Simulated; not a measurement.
All-electron atom: neutral zinc in [Ne] 3s2 3p5.75 3d10 4s2 5s0.25 (fractional occupations, a model configuration). Method: scalar-relativistic Kohn-Sham, PBE, spin-unpolarised, spherical densities, point nucleus; computed with a radial shooting solver on a logarithmic mesh with Libxc functionals.

Local quantities along the radius. ELF = 1/(1 + alpha^2) is the electron localisation function; alpha = (tau - tau_W)/tau_unif compares the Pauli kinetic energy density with that of the uniform gas. tau is taken from the large components.

```
   r/bohr * ELF (the largest magnitude, 1, reaches the edge; | marks zero)
 0.002278 |                                                      *
 0.003137 |                                                      *
 0.004286 |                                                      *
 0.005855 |                                                      *
 0.008064 |                                                      *
  0.01102 |                                                      *
  0.01517 |                                                      *
  0.02073 |                                                      *
  0.02831 |                                                     *
  0.03899 |                                                 *
  0.05327 |                                *
  0.07277 |                *
   0.1002 |                     *
   0.1369 |                                      *
    0.187 |                                           *
   0.2576 |                           *
   0.3519 |           *
   0.4846 |                               *
   0.6621 |                                         *
   0.9045 |                                   *
    1.246 |                 *
    1.702 |          *
    2.325 |                   *
    3.201 |                                 *
    4.374 |            *
    5.975 *
    8.229 |      *
    11.24 |                                                      *
    15.48 |                                                      *
    21.15 |                                                      *
```

On this mesh the ELF has minima near r = 0.085, 0.35, 1.7, 6.0 bohr, which separate the shells, and maxima near 0.19 (0.80), 0.66 (0.76), 3.2 (0.62).

Cost: the calculation behind this took 0.14 s of wall time on one thread (processor not recorded).
